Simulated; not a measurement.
`SC1=NC1` and `[SiH3]C1=NC1` differ in one atom or group.

PBE0-D4/def2-TZVP geometries, multiplicity 1. Each molecule was computed in one conformer, which needn't be the lowest.

```json
{"property": "size of the dipole moment (ωB97M-V/def2-TZVPP) / D", "`SC1=NC1`": "2.99"}
{"property": "HOMO energy (PBE0/def2-TZVPP) / eV", "`SC1=NC1`": "-7.55"}
{"property": "LUMO energy (B3LYP/def2-TZVPP) / eV", "`SC1=NC1`": "-0.54"}
{"property": "LUMO energy (PBE/def2-TZVPP) / eV", "`SC1=NC1`": "-1.36"}
{"property": "size of the dipole moment (PBE/def2-TZVPP) / D", "`SC1=NC1`": "2.91"}
{"property": "HOMO energy (PBE/def2-TZVPP) / eV", "`SC1=NC1`": "-6.38"}
```

Question: What does the change do to each property? (Best estimate.)

Answer: The calculation gave: 
```
                                          property  `[SiH3]C1=NC1`  shift
size of the dipole moment (ωB97M-V/def2-TZVPP) / D            2.13  -0.86
                HOMO energy (PBE0/def2-TZVPP) / eV           -7.66  -0.11
               LUMO energy (B3LYP/def2-TZVPP) / eV           -1.35  -0.81
                 LUMO energy (PBE/def2-TZVPP) / eV           -2.21  -0.85
    size of the dipole moment (PBE/def2-TZVPP) / D            2.01  -0.90
                 HOMO energy (PBE/def2-TZVPP) / eV           -6.36   0.02
```

With PBE0 the HOMO falls by 0.11 eV and the LUMO falls by 0.83 eV, so the gap narrows by about 0.72 eV. PBE moves the HOMO by 0.02 eV and ωB97M-V by -0.24 eV. The zero-point energy changes by 39.7 kJ/mol with +6 modes. Dipoles are sizes alone; their direction can turn.

B3LYP here is the variant with VWN-RPA as its local correlation; programs differ in this.

Positive LUMOs are unbound, so they and the gaps depend on the basis.

Wall times of runs on species here (7 to 9 atoms): PBE0-D4/def2-TZVPP single point (2 runs), 1.7 to 2 s each; B97M-V/def2-TZVPP single point (2 runs), 4.2 to 5.5 s each; wB97M-V/def2-TZVPP single point (2 runs), 6 to 7 s each; PBE0-D4/def2-TZVP relaxation (2 runs), 11 to 18 s each; PBE0-D4/def2-TZVP vibrational analysis (2 runs), 66 to 68 s each. They ran on 2 threads of AMD EPYC 7B13 or Intel Xeon 6975P-C. The hosts were shared with other jobs. The program was a development build.
